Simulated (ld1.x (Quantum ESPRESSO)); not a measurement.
## Pseudopotential generation for Pb (Z = 82): TM, PBE, fully relativistic.

ld1.x (Quantum ESPRESSO) 7.5 input, shortened:

```
&input
   title='Pb', zed=82., rel=2, dft='PBE', iswitch=3,
   config='[Xe] 4f14 5d10 6s2 6p1', rel_dist='average'
 /
 &inputp
   pseudotype=2, tm=.true., lloc=2,
   nlcc=.true., new_core_ps=.true., rcore=0.70
 /
3
5S  1  0   2.00   0.00  1.10  1.10  0.0
5P  2  1   6.00   0.00  1.25  1.25  0.0
5D  3  2  10.00   0.00  1.90  1.90  0.0
 &test
   configts(1)='5s2 5p6 5d10 6s2 6p1'
 /
```

Open shells are filled in proportion to 2j + 1 (rel_dist='average').

Occupied shells without a wave of their own: 6p, 6s. They enter only through the test configuration that unscreens the potential, and ld1.x also counts them in the model core charge.

All-electron outer shells of the reference configuration (PBE, scalar-relativistic, ld1.x):

| shell | level (eV) | outermost node (bohr) | outermost maximum (bohr) |
| --- | --- | --- | --- |
| 5s | -151.86 | 0.45 | 0.79 |
| 4f | -140.60 | – | 0.35 |
| 5p | -93.54 | 0.49 | 0.88 |
| 5d | -28.85 | 0.52 | 1.07 |
| 6s | -19.23 | 1.01 | 1.95 |
| 6p | -9.86 | 1.18 | 2.50 |

(1) Is a potential produced?

Results:

(1) No. ld1.x (Quantum ESPRESSO) 7.5 stopped with "run_pseudo: Errors in PS-KS equation": the pseudo-atom solver did not find the valence states with the expected number of nodes, which is the usual sign of a ghost state. Before that it printed "Warning: n=2, l=0 expected 1 nodes, found 2".

The run behind this lasted 1.9 s of wall time on one thread (processor not recorded).
